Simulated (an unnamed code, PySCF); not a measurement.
Energy difference R1 → P1, each structure at its B3LYP-D3(BJ)/def2-TZVP stationary point, reached from a drawn start; harmonic modes at that level show minima.
R1, ClGe2H7O (SMILES Cl.[GeH3][O][GeH3]) (charge 0, multiplicity 1):
```xyz
11

O      0.0827    -0.1992    -0.1233
Ge    -1.6331    -0.2621     0.4193
H     -2.1443    -1.6238    -0.0572
H     -2.3812     0.9110    -0.2377
H     -1.6506    -0.1299     1.9522
Ge     1.2699     1.1341     0.1114
H      0.7062     2.3954    -0.5660
H      2.5548     0.6357    -0.5544
H      1.4389     1.3574     1.6245
H      0.6575    -1.5791    -0.9622
Cl     1.0994    -2.6396    -1.6064
```
P1, ClGe2H7O (SMILES [Cl][GeH3].[OH][GeH3]) (charge 0, multiplicity 1):
```xyz
11

Ge    -1.0660    -1.6291     1.0346
H     -1.5012    -3.0515     1.4117
H     -1.1345    -1.3961    -0.4751
H     -1.7998    -0.5647     1.8489
Cl     1.0517    -1.5167     1.5976
Ge     0.7819     1.4541    -1.3354
H     -0.2510     2.2999    -2.0888
H      0.8772     0.0319    -1.9223
H      2.1708     2.1210    -1.3349
O      0.1417     1.3738     0.3402
H      0.7291     0.8774     0.9236
```

P less R. No zero-point or thermal terms; no spin–orbit coupling. One arrangement of each flexible species, with no search for the lowest. No counterpoise correction.

Cores are frozen in the correlated methods. In cc and def2 sets filled d and f shells under p-block atoms count as core. CBS: X⁻³ extrapolation of the correlation energy, Hartree–Fock from the larger set.

The values were computed with the unnamed code (Gaussian orbitals); PySCF for the D3/D4 terms. All values are computed, each at the level named.

Question: Predict the reaction energy from BHLYP-D3(BJ)/def2-TZVPPD.

Answer: -7.3 kcal/mol

Question: What is the computed reaction energy (PBE-D3(BJ)/def2-TZVPPD)?

Answer: -7.4 kcal/mol

Question: Give the reaction energy at the level MP2/CBS(def2-TZVPPD, def2-QZVPPD) + ΔCCSD(T)/def2-TZVPPD.

Answer: -6.5 kcal/mol

The unnamed code is a program for electronic structure.
